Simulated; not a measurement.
Cartesian coordinates (Å):
```xyz
10

C      1.3773     0.0480    -0.2139
N      0.2676    -0.3705    -1.0499
C     -0.8967    -0.3279    -0.5472
N     -1.2553     0.0400     0.7298
H      1.2755     1.0877     0.1309
H      2.3033    -0.0169    -0.7833
H      1.4859    -0.5863     0.6761
H     -1.7397    -0.6486    -1.1577
H     -2.2235     0.2362     0.9140
H     -0.5943     0.5383     1.3012
```
Charge +1, spin multiplicity 2.

These are frozen-core CCSD(T)/cc-pVTZ // B3LYP-D3(BJ)/def2-TZVP run with values and carry that method's errors. The geometry is that of the parent before the electron was removed.

The HF energy comes out as -187.89029 Ha and the MP2 correlation energy is -0.68954 Ha.

### Question
Estimate the CCSD correlation energy, the (T) correction, the total energy and the T1 diagnostic.

### Answer

* **CCSD correlation energy**: -0.73635 Ha
* **(T) correction**: -0.03123 Ha
* **CCSD(T) total energy**: -188.65787 Ha
* **T1 diagnostic**: 0.032
